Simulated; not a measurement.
These are the eigenvalues of the occupied orbitals of an atom or ion with whole-number occupations (eV). All-electron calculation, Dirac Kohn-Sham, PBEsol, spin-unpolarised, spherical densities, point nucleus. Program: a radial shooting solver on a logarithmic mesh with Libxc functionals.

1s1/2: -112773.6
2s1/2: -20986.92
2p1/2: -20226.67
2p3/2: -16601.09
3s1/2: -5289.721
3p1/2: -4945.241
3p3/2: -4112.372
3d3/2: -3566.215
3d5/2: -3396.326
4s1/2: -1349.809
4p1/2: -1195.408
4p3/2: -979.3667
4d3/2: -733.2547
4d5/2: -693.4239
4f5/2: -370.2640
4f7/2: -359.9924
5s1/2: -310.2336
5p1/2: -250.8387
5p3/2: -200.2229
5d3/2: -113.2554
5d5/2: -105.7082
6s1/2: -58.4373
6p1/2: -40.6667
6p3/2: -31.4973
6d3/2: -11.0837
7s1/2: -10.7586

Which element is it, and in what charge state? The configuration may be excited. Open shells, if any, fill j = l - 1/2 first.

Answer. Z = 91, protactinium, charge +1: Pa+ in [Rn] 6d2 7s2. The list shows which subshells hold electrons but not how many an open one holds; the 1s level, -4144.4 hartree, gives Z - s = 91.0 by -(Z - s)^2/2, which with screening and relativity narrows Z to a few neighbours, and the depths of the outer levels then fix element, charge and occupations together.

The calculation behind this took 0.23 s on one thread (processor not recorded).
